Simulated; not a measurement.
Values are calculated unless marked as measured or tabulated.
All-electron atom: Al III in [He] 2s1.5 2p6 3s1 4f0.5 (fractional occupations, a model configuration).

Level of theory: scalar-relativistic Kohn-Sham, PBE, spin-polarised, spherical densities, finite nucleus; open shells are filled with parallel spins first; Fermi nuclear charge, rms radius 3.061 fm (a radial shooting solver on a logarithmic mesh with Libxc functionals).

Energy parts (hartree):
| part | energy |
|---|---|
| total | -239.40322 |
| kinetic | 239.89379 |
| electron-nucleus | -560.68036 |
| Hartree | 98.86684 |
| exchange-correlation | -17.48350 |

Orbitals (lengths in bohr, moments of r in powers of bohr; r(max) is where P^2 peaks; r(90%) holds 90 % of the orbital's charge):
[
 {"orbital": "1s up", "occ.": "1", "eigenvalue (hartree)": "-56.93966", "r(max)": "0.07832", "<r>": "0.1201", "<r^2>": "0.01944", "r(90%)": "0.215"},
 {"orbital": "1s down", "occ.": "1", "eigenvalue (hartree)": "-56.90591", "r(max)": "0.07835", "<r>": "0.1202", "<r^2>": "0.01945", "r(90%)": "0.215"},
 {"orbital": "2s up", "occ.": "1", "eigenvalue (hartree)": "-5.23340", "r(max)": "0.4927", "<r>": "0.6156", "<r^2>": "0.4528", "r(90%)": "0.970"},
 {"orbital": "2s down", "occ.": "0.5", "eigenvalue (hartree)": "-5.16648", "r(max)": "0.4932", "<r>": "0.6164", "<r^2>": "0.4540", "r(90%)": "0.972"},
 {"orbital": "2p up", "occ.": "3", "eigenvalue (hartree)": "-3.82411", "r(max)": "0.4235", "<r>": "0.5861", "<r^2>": "0.4331", "r(90%)": "0.985"},
 {"orbital": "2p down", "occ.": "3", "eigenvalue (hartree)": "-3.76291", "r(max)": "0.4232", "<r>": "0.5863", "<r^2>": "0.4334", "r(90%)": "0.986"},
 {"orbital": "3s up", "occ.": "1", "eigenvalue (hartree)": "-1.07031", "r(max)": "1.800", "<r>": "2.044", "<r^2>": "4.772", "r(90%)": "3.03"},
 {"orbital": "4f up", "occ.": "0.5", "eigenvalue (hartree)": "-0.20768", "r(max)": "5.820", "<r>": "6.362", "<r^2>": "45.05", "r(90%)": "9.19"}
]

The highest occupied level is 4f up at -5.651 eV. Spin moment in Bohr magnetons: 2. The electron density at the nucleus is 1484 e/bohr^3 (large components only). The spin density at the nucleus is 30.43 e/bohr^3 (1s 0.48, 2s 24.56, 3s 5.39).

Run on one thread of a shared host, so times are rough (Arm Neoverse V2): 0.12 s of CPU time, 0.12 s wall, 22 iterations on 2198 mesh points.
